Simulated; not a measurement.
Consider the formal exchange of groups at the Si–C bond: `B[SiH2]C(O)F` + `C[SiH](N)Cl` → `B[SiH2][SiH](C)N` + `OC(F)Cl`.

Calculated with an electronic-structure code (gas phase, PBE0-D4/def2-TZVP geometries, no zero-point term in ΔE). CBS: MP2 limit from def2 TZ/QZ plus the TZ coupled-cluster correction, frozen cores. Functionals use def2-TZVPP. B3LYP here is the variant with VWN-RPA as its local correlation; programs differ in this. One conformer a species, not always the lowest.

`B[SiH2]C(O)F`:

```xyz
11

B    -1.410   -0.098   -1.443
Si   -0.838    0.060    0.474
C     1.056   -0.133    0.683
O     1.676    0.834   -0.081
F     1.426   -1.403    0.231
H    -2.510    0.237   -1.771
H    -0.691   -0.554   -2.279
H    -1.234    1.354    1.098
H    -1.482   -1.039    1.252
H     1.388   -0.097    1.729
H     2.620    0.840    0.107
```

`C[SiH](N)Cl`:

Z-matrix (Å, degrees):
```
C
Si 1 1.853
H 1 1.092 2 110.6
H 1 1.092 2 110.4 3 120.5
H 1 1.093 2 110.6 3 -119.3
N 2 1.706 1 110.0 3 179.0
Cl 2 2.081 1 106.9 3 55.1
H 2 1.480 1 113.9 3 -60.4
H 6 1.008 2 119.7 1 169.1
H 6 1.008 2 120.0 1 -47.8
```

`B[SiH2][SiH](C)N`:

```xyz
15

B    -0.452   -1.707    1.603
Si   -0.380   -1.703   -0.373
Si    0.267    0.538   -0.862
C    -0.915    1.726   -0.037
N     1.887    0.925   -0.408
H     0.540   -1.854    2.257
H    -1.457   -1.423    2.188
H    -1.684   -1.976   -1.045
H     0.662   -2.593   -0.963
H     0.216    0.679   -2.346
H    -1.949    1.490   -0.300
H    -0.829    1.669    1.052
H    -0.701    2.753   -0.343
H     2.641    0.586   -0.986
H     2.154    0.890    0.564
```

`OC(F)Cl`:

Cartesian coordinates in Å:
```
O 0.208 1.029 -0.406
C 0.182 -0.149 0.245
F 0.703 -1.147 -0.513
Cl -1.483 -0.651 0.688
H -0.366 0.980 -1.180
H 0.756 -0.061 1.165
```

```json
{"level": "PBE-D4", "ΔE (kJ/mol)": "103.2", "difference from CCSD(T)/CBS": "-31.1"}
{"level": "PBE0-D4", "ΔE (kJ/mol)": "114.8", "difference from CCSD(T)/CBS": "-19.5"}
{"level": "B3LYP-D4", "ΔE (kJ/mol)": "127.8", "difference from CCSD(T)/CBS": "-6.5"}
{"level": "ωB97M-V", "ΔE (kJ/mol)": "137.1", "difference from CCSD(T)/CBS": "2.8"}
{"level": "B2PLYP", "ΔE (kJ/mol)": "134.5", "difference from CCSD(T)/CBS": "0.2"}
{"level": "PBE", "ΔE (kJ/mol)": "105.0", "difference from CCSD(T)/CBS": "-29.3"}
{"level": "r2SCAN", "ΔE (kJ/mol)": "118.4", "difference from CCSD(T)/CBS": "-15.9"}
{"level": "PBE0", "ΔE (kJ/mol)": "116.7", "difference from CCSD(T)/CBS": "-17.6"}
{"level": "B3LYP", "ΔE (kJ/mol)": "130.5", "difference from CCSD(T)/CBS": "-3.8"}
{"level": "HF/def2-TZVPP", "ΔE (kJ/mol)": "156.1", "difference from CCSD(T)/CBS": "21.8"}
{"level": "HF/def2-QZVPP", "ΔE (kJ/mol)": "156.8", "difference from CCSD(T)/CBS": "22.5"}
{"level": "MP2/def2-QZVPP", "ΔE (kJ/mol)": "140.6", "difference from CCSD(T)/CBS": "6.3"}
{"level": "SCS-MP2/def2-QZVPP", "ΔE (kJ/mol)": "143.6", "difference from CCSD(T)/CBS": "9.3"}
{"level": "HF/CBS(def2)", "ΔE (kJ/mol)": "156.9", "difference from CCSD(T)/CBS": "22.6"}
{"level": "MP2/CBS(def2)", "ΔE (kJ/mol)": "142.1", "difference from CCSD(T)/CBS": "7.8"}
{"level": "CCSD/CBS(def2)", "ΔE (kJ/mol)": "140.4", "difference from CCSD(T)/CBS": "6.1"}
{"level": "CCSD(T)/CBS", "ΔE (kJ/mol)": "134.3", "difference from CCSD(T)/CBS": "0"}
```

Largest T1 diagnostic among the species: 0.014.

In def2-TZVPP, CCSD(T) changes the Hartree–Fock value by −26.1 kJ/mol (the triples alone add −6.1 kJ/mol) and MP2 changes it by −18.3 kJ/mol. From PBE to PBE0 (25 % exact exchange), in def2-TZVPP and without D4, ΔE moves by +11.7 kJ/mol.

CCSD(T)/CBS has its own doubt, a few kJ/mol and more with outer-core shells, so smaller differences from it don't rank the levels.

Wall-clock times of runs on species here (6 to 15 atoms): PBE-D4/def2-TZVPP single point (4 runs), 1.4 to 2.7 s each on 2 to 4 threads; B3LYP-D4/def2-TZVPP single point (4 runs), 2.1 to 5.5 s each on 2 to 4 threads; wB97M-V/def2-TZVPP single point (4 runs), 5.5 to 12 s each on 2 to 4 threads; MP2/def2-QZVPP single point (4 runs), 8.5 to 36 s each on 2 to 4 threads; PBE0-D4/def2-TZVP relaxation (4 runs), 13 to 41 s each on 2 to 4 threads, plus one NVIDIA H100 GPU for one of the runs; PBE0-D4/def2-TZVP vibrational analysis (3 runs), 47 s to 2 min each on 2 to 4 threads, plus one NVIDIA H100 GPU for one of the runs. They ran on various AMD EPYC and Arm Neoverse processors (where recorded). Some hosts and some GPUs were shared with other jobs. The program was a development build.
